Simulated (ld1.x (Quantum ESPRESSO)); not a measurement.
# LDA (PZ) TM dataset for carbon (C), non-relativistic all-electron reference.

| Item | Value |
| --- | --- |
| Element | carbon (C) |
| Generator | ld1.x (Quantum ESPRESSO) 7.5 |
| Type | norm-conserving Troullier–Martins (Kleinman–Bylander form) |
| Functional | LDA (PZ) |
| Relativity | non-relativistic |
| Frozen core | [He] |
| Valence charge | 4 |
| Reference configuration | 2s1 2p3 |
| Partial waves | 2s (bound): rc 0.75 bohr; 2p (bound): rc 2.50 bohr |
| Local potential | all-electron potential smoothed inside 0.75 bohr (lloc = -2) |
| Core correction | none |

(1) Estimate the cutoffs (Ry, on a coarse ladder) from which the occupation-weighted sum of valence levels, in a spherical-Bessel basis at the reference potential, stays within 10 and 1 mRy of its value at 400 Ry.

(2) Does the potential have ghost states?

(3) Which valence shell sets the plane-wave cutoff?

(4) Tests: 2s2 2p2; 2s2 2p1; 2s2 2p0; 2s2 2p1.5; 2s0 2p4; 2s1 2p0; 2s1 2p2. Which has the largest error in its energy relative to the reference configuration, and how large is it?

Results:

(1) 110 Ry and 230 Ry.

(2) No extra level below or beside the all-electron valence levels (s, p, d, f tested).

(3) 2s: its level needs 230 Ry to come within 1 mRy, against 25 Ry for 2p.

(4) 2s1 2p0, with +1801 meV (all-electron minus pseudo) on +74.98 eV.

Timing: the calculation behind this needed 3 s of wall time on one thread (processor not recorded).
